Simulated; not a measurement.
Geometry (Å), basis def2-TZVP:
```xyz
2

Pt     0.00000     0.00000    -0.01939
H      0.00000     0.00000     1.51224
```

Output of a run of the program:

```
Functional definition: SVWN5
integrals: 0.01 GiB planned
440 factors; their error is unknown
mean field: 0.11 GiB planned
mean field evaluation 1: about -3255.5442 eV, gradient 2.1e1 eV
mean field evaluation 2: about -3247.7013 eV, gradient 5.0e1 eV
mean field evaluation 4: about -3256.7362 eV, gradient 1.1e1 eV
mean field evaluation 8: about -3257.2784 eV, gradient 2.1e0 eV
mean field evaluation 16: about -3257.3078 eV, gradient 6.9e-6 eV
mean field evaluation 32: about -3257.1982 eV, gradient 2.4e-3 eV
mean field evaluation 64: about -3257.0642 eV, gradient 5.0e0 eV
mean field -3257.30779016 eV, -119.7038534060 hartree, gradient 6.9e-6 eV, S^2 0.750378; 9 other end points of the search recorded, 0 dependent functions left out
the calculation of the forces begins
reference -3257.30782052 eV, -119.7038545215 hartree; 10, 9 occupied and 36, 37 virtual orbitals, 440 factors
relax step   1: F+E_penalty+E_count = -3257.30779016 eV  Δ(F+E_penalty+E_count) = +0.000e0 eV  max|allowed force component| = 2.105e-1 eV/Å  Δτ_max = 0.0000 Å  (275 SCF iters, accepted)
these checks for a lower state are left out or cut short: starts, cluster_reference, orbital_swaps, neighbouring_geometries, increment
integrals: 0.01 GiB planned
440 factors; their error is unknown
mean field: 0.11 GiB planned
mean field evaluation 96: about -3257.3089 eV, gradient 9.8e-6 eV
mean field -3257.30885136 eV, -119.7038924044 hartree, gradient 1.5e-5 eV, S^2 0.750369; 1 other end points of the search recorded, 0 dependent functions left out
the calculation of the forces begins
reference -3257.30888172 eV, -119.7038935199 hartree; 10, 9 occupied and 36, 37 virtual orbitals, 440 factors
relax step   2: F+E_penalty+E_count = -3257.30885136 eV  Δ(F+E_penalty+E_count) = -1.061e-3 eV  max|allowed force component| = 9.957e-3 eV/Å  Δτ_max = 0.0052 Å  (57 SCF iters, accepted)
these checks for a lower state are left out or cut short: starts, cluster_reference, orbital_swaps, neighbouring_geometries, increment
integrals: 0.01 GiB planned
440 factors; their error is unknown
mean field: 0.11 GiB planned
mean field -3257.30885366 eV, -119.7038924889 hartree, gradient 1.9e-5 eV, S^2 0.750370; 1 other end points of the search recorded, 0 dependent functions left out
the calculation of the forces begins
reference -3257.30888402 eV, -119.7038936044 hartree; 10, 9 occupied and 36, 37 virtual orbitals, 440 factors
relax step   3: F+E_penalty+E_count = -3257.30885366 eV  Δ(F+E_penalty+E_count) = -2.299e-6 eV  max|allowed force component| = 2.485e-5 eV/Å  Δτ_max = 0.0002 Å  (42 SCF iters, accepted)
integrals: 0.01 GiB planned
440 factors; their error is unknown
mean field: 0.11 GiB planned
mean field evaluation 128: about -3257.2813 eV, gradient 3.2e0 eV
mean field evaluation 160: about -3251.4384 eV, gradient 1.1e-1 eV
mean field evaluation 192: about -3257.0000 eV, gradient 6.3e0 eV
mean field -3257.30885366 eV, -119.7038924889 hartree, gradient 1.9e-5 eV, S^2 0.750370; 11 other end points of the search recorded, 0 dependent functions left out
the calculation of the forces begins
reference -3257.30888402 eV, -119.7038936044 hartree; 10, 9 occupied and 36, 37 virtual orbitals, 440 factors
Total energy: -3257.30888402 eV, -119.7038936044 hartree
Atom 0 at    -0.000000    -0.000000    -0.014377 Å, force    -0.000000     0.000000     0.000025 eV/Å
Atom 1 at     0.000000     0.000000     1.507229 Å, force     0.000000    -0.000000    -0.000025 eV/Å
Dipole moment:    -0.000000     0.000000    -0.166232 e Å
```

Write an input that produces this run.

This is not unique; one that fits is 
Input:
```yaml
crystal:
  periodic: [false, false, false]
  atoms:
    - {symbol: Pt, position_ang: [-0.00000000, -0.00000000, -0.01938769]}
    - {symbol: H, position_ang: [0.00000000, 0.00000000, 1.51223965]}
basis:
  gaussian:
    orbitals: def2-TZVP
hamiltonian:
  xc: {name: SVWN5}
magnetization: {spin_polarized: true, initial_magnetization: 1}
relax: {f_tol: 0.003, max_steps: 100}
```
